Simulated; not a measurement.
Isoelectronic series with 46 electrons, each ion in its NIST ground configuration. All-electron calculation, scalar-relativistic Kohn-Sham, PBE, spin-polarised, spherical densities, point nucleus. Program: a radial shooting solver on a logarithmic mesh with Libxc functionals. Total energies (hartree) and mean radii <r> (bohr) (* marks an orbital that is empty in some or all of the ions):

ion	configuration	E (hartree)	5s*	4d	4p	4s
Np47+	[Kr] 4d10	-27315.6684	0.5215	0.3134	0.3130	0.2963
Cm50+	[Kr] 4d10	-29518.9736	0.4943	0.2991	0.2989	0.2817
Es53+	[Kr] 4d10	-31841.7659	0.4692	0.2860	0.2858	0.2680
No56+	[Kr] 4d10	-34291.9289	0.4460	0.2740	0.2738	0.2552
Db59+	[Kr] 4d10	-36878.9231	0.4243	0.2629	0.2626	0.2431
Hs62+	[Kr] 4d10	-39614.2972	0.4041	0.2527	0.2522	0.2316

Cost: 6 timed runs behind this took 0.47 to 0.5 s of wall time each (median 0.49 s), on one thread (processor not recorded).
